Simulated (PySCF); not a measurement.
PySCF job for Zn(Cl)(Me) (CH₃ClZn), SMILES [Zn]([Cl])[CH3], M06-2X/def2-TZVPD. Geometry optimised at B3LYP-D3(BJ)/def2-TZVP.

```python
import numpy as np
from pyscf import gto, scf, dft, lo
from pyscf.data import radii
from pyscf.prop.polarizability import rks as pol

mol = gto.M(
    atom='''
    Zn    0.00000000   -0.00000000    0.31340416
    Cl   -0.00000000    0.00000000   -1.81136297
    C    -0.00000001    0.00000000    2.25219663
    H     0.88672606    0.51195153    2.62595533
    H    -0.00000001   -1.02390307    2.62595533
    H    -0.88672607    0.51195154    2.62595533
    ''',
    basis='def2-TZVPD',
    charge=0,
    spin=0,
    symmetry=True,
    max_memory=1600,
    verbose=4,
)
mf = dft.RKS(mol, xc='m06-2x').density_fit(auxbasis='def2-universal-jkfit')
mf.grids.level = 4
mf.conv_tol = 1e-10
mf.max_cycle = 100
mf.kernel()
mf.analyze()

# [left out here: the lines that compute and print the populations, bond orders and multipoles]
```

Log of the run:

```
[...]
MO #66 (A" #21), energy= 0.45861690314733 occ= 0
MO #67 (A' #46), energy= 0.458617086032546 occ= 0
MO #68 (A' #47), energy= 0.482406841078939 occ= 0
MO #69 (A' #48), energy= 0.4862901709558 occ= 0
MO #70 (A" #22), energy= 0.486290334604131 occ= 0
MO #71 (A' #49), energy= 0.541611744997674 occ= 0
MO #72 (A" #23), energy= 0.592542068389445 occ= 0
MO #73 (A' #50), energy= 0.592542360419962 occ= 0
MO #74 (A' #51), energy= 0.597352968548396 occ= 0
MO #75 (A" #24), energy= 0.616463579058818 occ= 0
MO #76 (A' #52), energy= 0.616463831437286 occ= 0
MO #77 (A' #53), energy= 0.651531707270846 occ= 0
MO #78 (A' #54), energy= 0.667537636893788 occ= 0
MO #79 (A" #25), energy= 0.667538017000643 occ= 0
MO #80 (A' #55), energy= 0.719748048971037 occ= 0
MO #81 (A" #26), energy= 0.719748965373466 occ= 0
MO #82 (A' #56), energy= 0.740603026625553 occ= 0
MO #83 (A' #57), energy= 0.769218060683004 occ= 0
MO #84 (A' #58), energy= 0.770785736270879 occ= 0
MO #85 (A" #27), energy= 0.770787153436787 occ= 0
MO #86 (A' #59), energy= 0.87937085329002 occ= 0
MO #87 (A' #60), energy= 0.949136363812968 occ= 0
MO #88 (A" #28), energy= 0.949137205445664 occ= 0
MO #89 (A' #61), energy= 1.05762794660168 occ= 0
MO #90 (A" #29), energy= 1.0576290730836 occ= 0
MO #91 (A' #62), energy= 1.08835088844444 occ= 0
MO #92 (A' #63), energy= 1.23877048707856 occ= 0
MO #93 (A" #30), energy= 1.28533175776113 occ= 0
MO #94 (A' #64), energy= 1.28533178667857 occ= 0
MO #95 (A' #65), energy= 1.38975859242062 occ= 0
MO #96 (A" #31), energy= 1.38975879297199 occ= 0
MO #97 (A' #66), energy= 1.55412036367563 occ= 0
MO #98 (A" #32), energy= 1.65289819489148 occ= 0
MO #99 (A" #33), energy= 1.75082740845649 occ= 0
MO #100 (A' #67), energy= 1.75083132471022 occ= 0
MO #101 (A' #68), energy= 1.78898677966501 occ= 0
MO #102 (A' #69), energy= 1.82997492150413 occ= 0
MO #103 (A' #70), energy= 1.9014682273999 occ= 0
MO #104 (A" #34), energy= 1.90147106995561 occ= 0
MO #105 (A" #35), energy= 1.97662929155778 occ= 0
MO #106 (A' #71), energy= 1.97663393458198 occ= 0
MO #107 (A' #72), energy= 2.04909753525416 occ= 0
MO #108 (A" #36), energy= 2.0490976646574 occ= 0
MO #109 (A' #73), energy= 2.0760819946852 occ= 0
MO #110 (A" #37), energy= 2.14916025218789 occ= 0
MO #111 (A' #74), energy= 2.14916444121376 occ= 0
MO #112 (A' #75), energy= 2.15198896799606 occ= 0
MO #113 (A" #38), energy= 2.15199077177246 occ= 0
MO #114 (A' #76), energy= 2.15516630148059 occ= 0
MO #115 (A" #39), energy= 2.23115637623252 occ= 0
MO #116 (A' #77), energy= 2.23116107471187 occ= 0
MO #117 (A' #78), energy= 2.26690743577152 occ= 0
MO #118 (A" #40), energy= 2.33437205210749 occ= 0
MO #119 (A' #79), energy= 2.33437325696535 occ= 0
MO #120 (A' #80), energy= 2.37185908963102 occ= 0
MO #121 (A" #41), energy= 2.37185916075946 occ= 0
MO #122 (A' #81), energy= 2.45213814484863 occ= 0
MO #123 (A' #82), energy= 2.48255748914004 occ= 0
MO #124 (A" #42), energy= 2.48255751308358 occ= 0
MO #125 (A' #83), energy= 2.60467874277551 occ= 0
MO #126 (A" #43), energy= 2.60468507983257 occ= 0
MO #127 (A' #84), energy= 2.64487121032212 occ= 0
MO #128 (A' #85), energy= 2.70389607695325 occ= 0
MO #129 (A" #44), energy= 2.70390130353247 occ= 0
MO #130 (A' #86), energy= 2.88276775402477 occ= 0
MO #131 (A' #87), energy= 2.97308095168039 occ= 0
MO #132 (A" #45), energy= 3.16089628394903 occ= 0
MO #133 (A' #88), energy= 3.16089650688838 occ= 0
MO #134 (A' #89), energy= 3.22706992788503 occ= 0
MO #135 (A" #46), energy= 3.22707147175713 occ= 0
MO #136 (A" #47), energy= 3.35101810989745 occ= 0
MO #137 (A' #90), energy= 3.3573290827551 occ= 0
MO #138 (A' #91), energy= 3.56746715018364 occ= 0
MO #139 (A" #48), energy= 3.5674710196972 occ= 0
MO #140 (A' #92), energy= 3.7029566647323 occ= 0
MO #141 (A' #93), energy= 4.2915200779272 occ= 0
MO #142 (A" #49), energy= 4.29153820691253 occ= 0
MO #143 (A' #94), energy= 4.38515213701999 occ= 0
MO #144 (A' #95), energy= 4.53767251177043 occ= 0
MO #145 (A" #50), energy= 4.92521992532737 occ= 0
MO #146 (A' #96), energy= 4.92522225828681 occ= 0
MO #147 (A' #97), energy= 5.10433274769022 occ= 0
MO #148 (A" #51), energy= 5.10433275448792 occ= 0
MO #149 (A' #98), energy= 5.65166475518755 occ= 0
MO #150 (A" #52), energy= 6.61478155875256 occ= 0
MO #151 (A' #99), energy= 6.61501333483351 occ= 0
MO #152 (A' #100), energy= 6.62346359421126 occ= 0
MO #153 (A" #53), energy= 6.62346890930835 occ= 0
MO #154 (A' #101), energy= 6.64575214309145 occ= 0
MO #155 (A" #54), energy= 6.64575215399668 occ= 0
MO #156 (A' #102), energy= 6.75328463056304 occ= 0
MO #157 (A' #103), energy= 10.8925033448198 occ= 0
MO #158 (A" #55), energy= 10.8925033450436 occ= 0
MO #159 (A' #104), energy= 11.1561636892611 occ= 0
MO #160 (A' #105), energy= 22.3993489380061 occ= 0
MO #161 (A' #106), energy= 25.2421648773757 occ= 0
 ** Mulliken pop on meta-lowdin orthogonal AOs  **
 ** Mulliken pop  **
pop of  0 Zn 1s           1.99998
pop of  0 Zn 2s           1.99971
pop of  0 Zn 3s           1.99891
pop of  0 Zn 4s           0.80390
pop of  0 Zn 5s           0.00560
pop of  0 Zn 6s           0.00161
pop of  0 Zn 2px          1.99997
pop of  0 Zn 2py          1.99997
pop of  0 Zn 2pz          1.99997
pop of  0 Zn 3px          1.99992
pop of  0 Zn 3py          1.99992
pop of  0 Zn 3pz          1.99995
pop of  0 Zn 4px          0.00878
pop of  0 Zn 4py          0.00878
pop of  0 Zn 4pz          0.01649
pop of  0 Zn 5px          0.00236
pop of  0 Zn 5py          0.00236
pop of  0 Zn 5pz          0.01250
pop of  0 Zn 6px          0.00051
pop of  0 Zn 6py          0.00051
pop of  0 Zn 6pz          0.00017
pop of  0 Zn 7px          0.00006
pop of  0 Zn 7py          0.00006
pop of  0 Zn 7pz          0.00016
pop of  0 Zn 3dxy         1.99942
pop of  0 Zn 3dyz         1.99798
pop of  0 Zn 3dz^2        1.95614
pop of  0 Zn 3dxz         1.99798
pop of  0 Zn 3dx2-y2      1.99942
pop of  0 Zn 4dxy         0.00003
pop of  0 Zn 4dyz         0.00124
pop of  0 Zn 4dz^2        0.00112
pop of  0 Zn 4dxz         0.00124
pop of  0 Zn 4dx2-y2      0.00003
pop of  0 Zn 5dxy         0.00044
pop of  0 Zn 5dyz         0.00121
pop of  0 Zn 5dz^2        0.00060
pop of  0 Zn 5dxz         0.00121
pop of  0 Zn 5dx2-y2      0.00044
pop of  0 Zn 6dxy         0.00003
pop of  0 Zn 6dyz         0.00036
pop of  0 Zn 6dz^2        0.00046
pop of  0 Zn 6dxz         0.00036
pop of  0 Zn 6dx2-y2      0.00003
pop of  0 Zn 4f-3         0.00000
pop of  0 Zn 4f-2         0.00000
pop of  0 Zn 4f-1         0.00001
pop of  0 Zn 4f+0         0.00001
pop of  0 Zn 4f+1         0.00001
pop of  0 Zn 4f+2         0.00000
pop of  0 Zn 4f+3         0.00000
pop of  1 Cl 1s           1.99999
pop of  1 Cl 2s           1.99975
pop of  1 Cl 3s           1.94791
pop of  1 Cl 4s           0.00588
pop of  1 Cl 5s           0.00053
pop of  1 Cl 6s           0.00034
pop of  1 Cl 2px          1.99998
pop of  1 Cl 2py          1.99998
pop of  1 Cl 2pz          1.99997
pop of  1 Cl 3px          1.97598
pop of  1 Cl 3py          1.97598
pop of  1 Cl 3pz          1.77055
pop of  1 Cl 4px          0.00277
pop of  1 Cl 4py          0.00277
pop of  1 Cl 4pz          0.00151
pop of  1 Cl 5px          0.00003
pop of  1 Cl 5py          0.00003
pop of  1 Cl 5pz          0.00185
pop of  1 Cl 6px          0.00015
pop of  1 Cl 6py          0.00015
pop of  1 Cl 6pz          0.00101
pop of  1 Cl 7px          0.00005
pop of  1 Cl 7py          0.00005
pop of  1 Cl 7pz          0.00036
pop of  1 Cl 3dxy         0.00002
pop of  1 Cl 3dyz         0.00407
pop of  1 Cl 3dz^2        0.00984
pop of  1 Cl 3dxz         0.00407
pop of  1 Cl 3dx2-y2      0.00002
pop of  1 Cl 4dxy         0.00001
pop of  1 Cl 4dyz         0.00156
pop of  1 Cl 4dz^2        0.00074
pop of  1 Cl 4dxz         0.00156
pop of  1 Cl 4dx2-y2      0.00001
pop of  1 Cl 5dxy         0.00000
pop of  1 Cl 5dyz         0.00061
pop of  1 Cl 5dz^2        0.00098
pop of  1 Cl 5dxz         0.00061
pop of  1 Cl 5dx2-y2      0.00000
pop of  1 Cl 4f-3         0.00000
pop of  1 Cl 4f-2         0.00000
pop of  1 Cl 4f-1         0.00023
pop of  1 Cl 4f+0         0.00060
pop of  1 Cl 4f+1         0.00023
pop of  1 Cl 4f+2         0.00000
pop of  1 Cl 4f+3         0.00000
pop of  2 C 1s            1.99995
pop of  2 C 2s            1.13483
pop of  2 C 3s            0.00357
pop of  2 C 4s            0.00168
pop of  2 C 5s            0.00076
pop of  2 C 6s            0.00036
pop of  2 C 2px           1.14731
pop of  2 C 2py           1.14731
pop of  2 C 2pz           1.36919
pop of  2 C 3px           0.00064
pop of  2 C 3py           0.00064
pop of  2 C 3pz           0.00811
pop of  2 C 4px           0.00011
pop of  2 C 4py           0.00011
pop of  2 C 4pz           0.00083
pop of  2 C 3dxy          0.00090
pop of  2 C 3dyz          0.00042
pop of  2 C 3dz^2         0.00245
pop of  2 C 3dxz          0.00042
pop of  2 C 3dx2-y2       0.00090
pop of  2 C 4dxy          0.00017
pop of  2 C 4dyz          0.00106
pop of  2 C 4dz^2         0.00023
pop of  2 C 4dxz          0.00106
pop of  2 C 4dx2-y2       0.00017
pop of  2 C 5dxy          0.00003
pop of  2 C 5dyz          0.00088
pop of  2 C 5dz^2         0.00161
pop of  2 C 5dxz          0.00088
pop of  2 C 5dx2-y2       0.00003
pop of  2 C 4f-3          0.00081
pop of  2 C 4f-2          0.00002
pop of  2 C 4f-1          0.00001
pop of  2 C 4f+0          0.00062
pop of  2 C 4f+1          0.00001
pop of  2 C 4f+2          0.00002
pop of  2 C 4f+3          0.00000
pop of  3 H 1s            0.87065
pop of  3 H 2s            0.00303
pop of  3 H 3s            0.00222
pop of  3 H 2px           0.00046
pop of  3 H 2py           0.00017
pop of  3 H 2pz           0.00106
pop of  3 H 3px           0.00018
pop of  3 H 3py           0.00020
pop of  3 H 3pz           0.00111
pop of  4 H 1s            0.87065
pop of  4 H 2s            0.00303
pop of  4 H 3s            0.00222
pop of  4 H 2px           0.00002
pop of  4 H 2py           0.00060
pop of  4 H 2pz           0.00106
pop of  4 H 3px           0.00022
pop of  4 H 3py           0.00016
pop of  4 H 3pz           0.00111
pop of  5 H 1s            0.87065
pop of  5 H 2s            0.00303
pop of  5 H 3s            0.00222
pop of  5 H 2px           0.00046
pop of  5 H 2py           0.00017
pop of  5 H 2pz           0.00106
pop of  5 H 3px           0.00018
pop of  5 H 3py           0.00020
pop of  5 H 3pz           0.00111
 [note: PySCF takes these on meta-Lowdin orbitals]
 ** Mulliken atomic charges  **
charge of    0Zn =      1.17807
charge of    1Cl =     -0.71275
charge of    2C =     -0.82812
charge of    3H =      0.12093
charge of    4H =      0.12093
charge of    5H =      0.12093
Dipole moment(X, Y, Z, Debye):  0.00000, -0.00000,  2.56373
Mulliken charges [ 0.6033 -0.3716 -0.7579  0.1754  0.1754  0.1754] spin [0. 0. 0. 0. 0. 0.]
lowdin charges [ 0.553  -0.1443 -0.3125 -0.0321 -0.0321 -0.0321] spin [0. 0. 0. 0. 0. 0.]
meta_lowdin charges [ 1.1781 -0.7127 -0.8281  0.1209  0.1209  0.1209] spin [0. 0. 0. 0. 0. 0.]
IAO charges [ 1.2737 -0.7506 -0.9743  0.1504  0.1504  0.1504] spin [0. 0. 0. 0. 0. 0.]
bond order Zn1-Cl2: Mayer 0.969, Wiberg (Lowdin) 1.623
bond order Zn1-C3: Mayer 0.784, Wiberg (Lowdin) 0.870
bond order Cl2-C3: Mayer 0.057, Wiberg (Lowdin) 0.171
bond order Zn1-H4: Mayer 0.070, Wiberg (Lowdin) 0.131
bond order C3-H4: Mayer 1.022, Wiberg (Lowdin) 1.046
bond order Zn1-H5: Mayer 0.070, Wiberg (Lowdin) 0.131
bond order C3-H5: Mayer 1.022, Wiberg (Lowdin) 1.046
bond order H4-H5: Mayer 0.004, Wiberg (Lowdin) 0.147
bond order Zn1-H6: Mayer 0.070, Wiberg (Lowdin) 0.131
bond order C3-H6: Mayer 1.022, Wiberg (Lowdin) 1.046
bond order H4-H6: Mayer 0.004, Wiberg (Lowdin) 0.147
bond order H5-H6: Mayer 0.004, Wiberg (Lowdin) 0.147
dipole / D [ 0.     -0.      2.5637] traceless quadrupole (Buckingham) / D A [[ 3.7862  0.      0.    ]
 [ 0.      3.7862 -0.    ]
 [ 0.     -0.     -7.5724]]
ESP charges [ 0.6844 -0.4267 -0.7118  0.1515  0.1512  0.1514]
Isotropic polarizability 51.1553015539
Polarizability anisotropy 28.7510446687
```

The run converged.
